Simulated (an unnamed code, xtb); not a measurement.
## Relative energy of two structures of C2H2Be2O

We compare a, a singlet given by its coordinates, with b, `[BeH][C]([BeH])=C=O`, a singlet. Both are isolated molecules in the gas phase, relaxed with r2SCAN-D4/def2-SVP.

a (Å):

```yaml
atoms:
  - { symbol: C, position_ang: [0.0000, 0.0000, -0.0454] }
  - { symbol: C, position_ang: [0.0000, 0.0000, -1.2843] }
  - { symbol: Be, position_ang: [0.0000, 0.0000, 1.5973] }
  - { symbol: Be, position_ang: [0.0000, 0.0000, -2.9248] }
  - { symbol: O, position_ang: [0.0000, 0.0000, 2.9819] }
  - { symbol: H, position_ang: [0.0000, 0.0000, -4.2557] }
  - { symbol: H, position_ang: [0.0000, 0.0000, 3.9310] }
```

Close contacts (Å): C1–C2 1.24, C1–Be3 1.64, C2–Be4 1.64, Be3–O5 1.38, Be4–H6 1.33, O5–H7 0.95.

b (Å):

| atom | x (Å) | y (Å) | z (Å) |
| --- | --- | --- | --- |
| C | -0.4355 | -0.4179 | -1.4986 |
| C | -0.1336 | -0.8618 | -2.6971 |
| Be | 0.1321 | 1.0228 | -0.9365 |
| Be | -1.4034 | -1.2707 | -0.4739 |
| O | 0.1347 | -1.2562 | -3.7618 |
| H | 0.5599 | 2.1777 | -0.4275 |
| H | -2.1793 | -1.9139 | 0.3978 |

Which of the two would you expect CCSD(T)/def2-TZVPP electronic energies to favour?

Structure a; the calculation gives E(b) − E(a) = +1.056 eV.

Level by level:

| level | geometry | E(b) − E(a) (eV) | departure from the last row (eV) | job, with rough time for the two |
| --- | --- | --- | --- | --- |
| r2SCAN-D4/def2-SVP | r2SCAN-D4/def2-SVP | +0.696 | −0.360 | optimisation, 47 s |
| HF/def2-TZVPP | r2SCAN-D4/def2-SVP | +1.072 | +0.017 | part of the CCSD(T) run |
| MP2/def2-TZVPP | r2SCAN-D4/def2-SVP | +1.083 | +0.027 | part of the CCSD(T) run |
| CCSD(T)/def2-TZVPP | r2SCAN-D4/def2-SVP | +1.056 |  | single point, 2.1 min |

The levels shown agree on the order. The largest departure from CCSD(T)/def2-TZVPP is that of r2SCAN-D4/def2-SVP, 0.360 eV. Levels run at GFN2-xTB geometries aren't shown.

With harmonic frequencies from r2SCAN-D4/def2-SVP (ideal gas, rigid rotor, one conformer each, 298.15 K, 1 atm): the zero-point term adds −0.062 eV; ΔH is +0.960 and ΔG +0.990 eV.

The correlated steps freeze 3 core orbitals; the last core shell of Be is correlated, in a basis made for valence electrons. Programs: unnamed code; the last row on 1 thread of Arm Neoverse N1 on a shared host.

Hardware: 12 timed runs behind this (inputs of 7 atoms), on one thread of Arm Neoverse N1. The machines were shared with other jobs. The unnamed code was a development build.
